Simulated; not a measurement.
The numbers below are computed, except where a source is named.
Pr2+, configuration [Kr] 4d10 4f3 5s2 5p5 6p1 (not the ground configuration).

Code: a radial shooting solver on a logarithmic mesh with Libxc functionals. Model: scalar-relativistic Kohn-Sham, revPBE, spin-polarised, spherical densities, finite nucleus; open shells are filled with parallel spins first (spin-orbit coupling, left out, can overturn this in heavy ions); Fermi nuclear charge, rms radius 4.8919 fm.

Energy parts (eV):
part                      energy
total                 -251315.77
kinetic                266895.12
electron-nucleus      -608662.30
Hartree                 96317.42
exchange-correlation    -5866.01

Orbitals (lengths in bohr, moments of r in powers of bohr; r(max) is where P^2 peaks):
orbital	occ.	eigenvalue (eV)	r(max)	<1/r>	<r>
1s up	1	-41832.52	0.01541	64.68	0.02409
1s down	1	-41832.45	0.01541	64.68	0.02409
2s up	1	-6745.602	0.08725	14.93	0.1031
2s down	1	-6745.566	0.08725	14.93	0.1031
2p up	3	-6037.692	0.07028	14.11	0.09055
2p down	3	-6037.631	0.07028	14.11	0.09055
3s up	1	-1470.014	0.2491	5.431	0.2724
3s down	1	-1469.206	0.2490	5.433	0.2722
3p up	3	-1245.775	0.2439	5.137	0.2705
3p down	3	-1244.960	0.2438	5.139	0.2703
3d up	5	-930.9968	0.2006	4.874	0.2475
3d down	5	-930.3547	0.2005	4.876	0.2474
4s up	1	-307.9264	0.5791	2.265	0.6228
4s down	1	-305.6609	0.5790	2.266	0.6225
4p up	3	-234.7210	0.6047	2.087	0.6599
4p down	3	-232.4237	0.6045	2.088	0.6594
4d up	5	-130.0432	0.6361	1.819	0.7279
4d down	5	-127.6599	0.6356	1.821	0.7269
4f up	3	-20.4529	0.6918	1.231	1.080
4f down	0	-17.9946	0.6904	1.222	1.099
5s up	1	-58.1624	1.346	0.8904	1.483
5s down	1	-55.6723	1.351	0.8833	1.494
5p up	3	-39.9491	1.513	0.7662	1.701
5p down	2	-37.7547	1.525	0.7554	1.723
6p up	1	-12.0078	3.964	0.2959	4.249

The highest occupied level is 6p up at -12.008 eV. The configuration is held as typed, so some empty levels lie below it. The electron density at the nucleus is 4.338e+05 e/bohr^3 (large components only).

The run behind this took 0.27 s of wall time on one thread (processor not recorded).
